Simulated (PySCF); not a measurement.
A run for PySCF: U-HF/6-31G* on AlH5O2 (SMILES O.[OH][AlH2]), a point of a bond scan (R = 3.121 Å).

```python
from pyscf import gto, scf, dft, mp
from pyscf.data.elements import chemcore

mol = gto.M(
    atom='''
    Al    0.63692755   -0.33807425   -0.21650134
    H     1.18157590   -1.61422183    0.54739200
    H     1.63708861    0.67314437   -0.92459902
    O    -0.97879255   -0.43238693   -0.86834801
    H    -1.40640006   -1.25386387   -1.10928588
    O    -0.12701361    0.91550239    1.16270811
    H    -3.05931758    0.86825436    0.09514689
    H     0.19748522    1.82424557    1.11703438
    ''',
    basis='6-31g*',
    cart=True,
    charge=0, spin=0, verbose=3, max_memory=1800)
mf = scf.UHF(mol)
mf.conv_tol = 1e-8
mf.max_cycle = 100
mf.init_guess_breaksym = True
mf.kernel()
if not mf.converged:
    mf = mf.newton().run(mf.mo_coeff, mf.mo_occ)
for _ in range(4):
    mo, _, stable, _ = mf.stability(return_status=True)
    if stable:
        break
    mf.kernel(mf.make_rdm1(mo, mf.mo_occ))
```

What total energy does the run end on?

-394.4346 hartree. Its determinant has ⟨S²⟩ = 1.01, a mixture of spin states.
